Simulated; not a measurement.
Spin states of NiH2, started bent 150. Each multiplicity (3, 5) was relaxed separately, from its own r2SCANh/def2-TZVP geometry; that of the triplet:

```xyz
3

Ni     0.0034     0.0162    -0.4199
H      1.3932    -0.0115     0.2210
H     -1.3967    -0.0047     0.1990
```

Charge 0. Energies are electronic, without zero-point terms. Runs at multiplicity 1 are not shown (unconverged, doubtful or too high), so this orders the listed states alone. The multiplicity alone is fixed; the spatial state is the one that the search reached.

Problem. Which multiplicity is lowest with frozen-core CCSD(T)/def2-TZVP (unrestricted), and by how much?

Solution. Triplet < quintet. The triplet lies lowest; the quintet follows 70.0 kcal/mol above it.

```
state    ΔE (kcal/mol)  <S²> of the reference  point group                                                          bonding  Hessian
-------  -------------  ---------------------  -----------  ---------------------------------------------------------------  -------
triplet            0.0                   2.02          C2v                                           same bonds, bent, 139°  minimum
quintet           70.0                   6.02          C2v  same bonds, bent, 52°, with the ligands H···H only 1.49 Å apart  minimum
```

- triplet: distances Ni1–H2 1.543 Å, Ni1–H3 1.543 Å; angles at Ni1 139°.
- quintet: distances Ni1–H2 1.691 Å, Ni1–H3 1.691 Å; angles at Ni1 52°.

Frozen core orbitals: 5, fewer than the noble-gas cores hold.
triplet: The T1 diagnostic is 0.056, a warning sign for a single-reference method.
